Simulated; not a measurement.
Reactions of CH$_{9}$NSSi$_{2}$, SMILES `NC([SiH3])S[SiH3]`.

Computed with an electronic-structure code on PBE0-D4/def2-TZVP structures; ΔE is electronic, products minus reactants. CBS: MP2 limit from def2 TZ/QZ plus the TZ coupled-cluster correction, frozen cores. This one scheme is used for every species, atoms too. Open shells (•) are unrestricted, without spin–orbit coupling. Spin–orbit coupling would lower the free atoms: a little for C, S, Si. Each species was taken in one conformer, which may not be the lowest.

Problem. Order these by ΔE at CCSD(T)/CBS, lowest first. (An estimate is asked.)
A. `NC([SiH3])S[SiH3]` → `CS[SiH2][SiH2]N`
B. `NC([SiH3])S[SiH3]` → `NC[SiH2]S[SiH3]`
C. `NC([SiH3])S[SiH3]` + `CNCS` → `CNCS[SiH3]` + `NC([SiH3])S`
D. `NC([SiH3])S[SiH3]` → C• + 9 H• + N• + S• + 2 Si•
E. `NC([SiH3])S[SiH3]` → `NC([SiH3])S` + `[SiH2]`
F. `NC([SiH3])S[SiH3]` + `F[SiH2]P` → `F[SiH2]P[SiH3]` + `NC([SiH3])S`
G. `NC([SiH3])S[SiH3]` → `C[SiH](S)N[SiH3]`

Solution. G (-253.9 kJ/mol), A (-123.2 kJ/mol), B (-104.4 kJ/mol), C (-8.0 kJ/mol), F (+30.4 kJ/mol), E (+294.7 kJ/mol), D (+4497.1 kJ/mol).

Largest T1 diagnostic: 0.014, for `[SiH2]`.

Wall times of runs on species here: PBE0-D4/def2-TZVP vibrational analysis (4 runs), 0.9 s to 3.6 min each. They ran on 2 threads of AMD EPYC 7B13 or Arm Neoverse V1 (where recorded). Some shared hosts; development build.
